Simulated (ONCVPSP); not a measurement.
PW91 ONCV dataset for bromine, scalar-relativistic all-electron reference.

Input for ONCVPSP 4.0.1:

```
# ATOM AND REFERENCE CONFIGURATION
# atsym  z   nc   nv     iexc    psfile
  Br 35.00    6    2  -109134      upf
#
#   n    l    f
    1    0    2.00
    2    0    2.00
    2    1    6.00
    3    0    2.00
    3    1    6.00
    3    2   10.00
    4    0    2.00
    4    1    5.00
#
# PSEUDOPOTENTIAL AND OPTIMIZATION
# lmax
    2
#
#   l,   rc,      ep,       ncon, nbas, qcut
    0    1.10    0.00    4    8    7.10
    1    1.70    0.00    4    9    3.90
    2    1.80    0.09    3    6    6.10
#
# LOCAL POTENTIAL
# lloc, lpopt,  rc(5),   dvloc0
    4    5    1.00    4.00
#
# VANDERBILT-KLEINMAN-BYLANDER PROJECTORs
# l, nproj, debl
    0    2    2.70
    1    2    3.00
    2    2    0.60
#
# MODEL CORE CHARGE
# icmod, fcfact, rcfact
    3    3.75    1.45
#
# LOG DERIVATIVE ANALYSIS
# epsh1, epsh2, depsh
   -2.00    5.00    0.02
#
# OUTPUT GRID
# rlmax, drl
    6.00    0.01
#
# TEST CONFIGURATIONS
# ncnf
    4
# nvcnf
#   n    l    f
    2
    4    0    2.00
    4    1    4.00
#
    2
    4    0    2.00
    4    1    3.00
#
    2
    4    0    2.00
    4    1    2.00
#
    2
    4    0    1.00
    4    1    5.00
#
```

Command:

```bash
oncvpsp.x < Br.dat > Br.out
```

Resulting log (shortened: citation, most of the input echo, consistency checks and plot data are left out):

```
ONCVPSP  (Optimized Norm-Conservinng Vanderbilt PSeudopotential)
scalar-relativistic version 4.0.1

#   n    l    f        energy (Ha)
    1    0    2.00    -4.8951723E+02
    2    0    2.00    -6.3703230E+01
    2    1    6.00    -5.6194697E+01
    3    0    2.00    -8.7490746E+00
    3    1    6.00    -6.3782225E+00
    3    2   10.00    -2.4557386E+00
    4    0    2.00    -7.4261031E-01
    4    1    5.00    -2.9070767E-01

Reference configufation results
  iterations    24
  all-electron total energy (Ha)   -2.60695442D+03

Begin loop to  construct optimized pseudo wave functions
and semi-local pseudopoentials for all angular momenta

   Wellstate for l =  0  n =  6
     eigenvalue =   1.9574
     asymptotic potential =   2.4574
     half-point radius =  3.6354

Calculating optimized projector #   1

 for l=   0

    Fraction of norm inside rc  0.148016
    Optimizing pswf for qcut=   7.12 a_B^-1,  ecut=  25.32 Ha

optimize: ERROR ps0norm > uunorm, code will stop
```

The run stopped because the continuity conditions at rc already need more norm inside rc than the all-electron wave has, so norm conservation cannot be met.

The run took about 0.23 s on one core of a shared server CPU.
